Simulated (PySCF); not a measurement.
Al₂Br₄F₂, neutral, multiplicity 1. Atoms are numbered in the order given.

```xyz
8

Al     0.0000     0.0000     1.4113
Al     0.0000     0.0000    -1.4113
F     -1.1719     0.0000     0.0000
Br     0.0000     1.9855     2.4370
Br     0.0000    -1.9855     2.4370
F      1.1719     0.0000     0.0000
Br     0.0000     1.9855    -2.4370
Br     0.0000    -1.9855    -2.4370
```
Charge 0, spin multiplicity 1.

Geometry: B3LYP-D3(BJ)/def2-SVP. The isomer is the one that the SMILES or the coordinates give; other isomers of the formula were not compared.

All values below come from TDA-PBE/def2-SVPD (PySCF).

Vertical excitations.  State labels are in the subgroup D2h.

Problem. List the lowest excited states. (Estimate from the structure and the level; the computed values follow.)

Solution. 
| state | symmetry | energy (eV) | λ (nm) | f | main pairs |
|---|---|---|---|---|---|
| S1 | B3g | 5.37 | 231 | 0.000 | HOMO→LUMO 99 % |
| S2 | B2u | 5.48 | 226 | 0.014 | HOMO−1→LUMO 99 % |
| S3 | B1g | 5.56 | 223 | 0.000 | HOMO−2→LUMO 100 % |
| S4 | Au | 5.58 | 222 | 0.000 | HOMO−3→LUMO 100 % |
| S5 | B1u | 5.78 | 215 | 0.087 | HOMO−4→LUMO 99 % |
| S6 | B2g | 5.80 | 214 | 0.000 | HOMO−5→LUMO 99 % |
| T1 | B3g | 5.23 | 237 | 0 | HOMO→LUMO 99 % |
| T2 | B2u | 5.34 | 232 | 0 | HOMO−1→LUMO 99 % |
Triplets are in the Tamm–Dancoff approximation.
